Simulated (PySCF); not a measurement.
# Dipole response of Ra²⁺ (radium, charge +2)

[Rn], closed-shell 1S. Computed with PySCF 2.14 in aug-cc-pwCVTZ-X2C, with the spin-free X2C one-electron Hamiltonian (Gaussian nucleus). Coupled (time-dependent) response in atomic units; α is the mean over directions.

| method | mean α (bohr³) | C₆ (like pair) | S(−4) |
| --- | --- | --- | --- |
| UHF | 13.34 | 117.0 | 20.81 |

S(−4) is the Cauchy moment in α(ω) = α(0) + S(−4) ω² + …

α(iu) at UHF:

| u (hartree) | α(iu) (bohr³) |
| --- | --- |
| 0 | 13.34 |
| 0.0500 | 13.29 |
| 0.100 | 13.13 |
| 0.200 | 12.56 |
| 0.300 | 11.72 |
| 0.500 | 9.727 |
| 0.750 | 7.424 |
| 1.00 | 5.692 |
| 1.50 | 3.591 |
| 2.00 | 2.487 |
| 3.00 | 1.430 |
| 5.00 | 0.6664 |

For an ion, C₆ is the dispersion term alone; charge-induced terms of lower order in 1/R come first.

Spin-orbit coupling, which splits the p, d and f shells strongly at this Z, is absent.
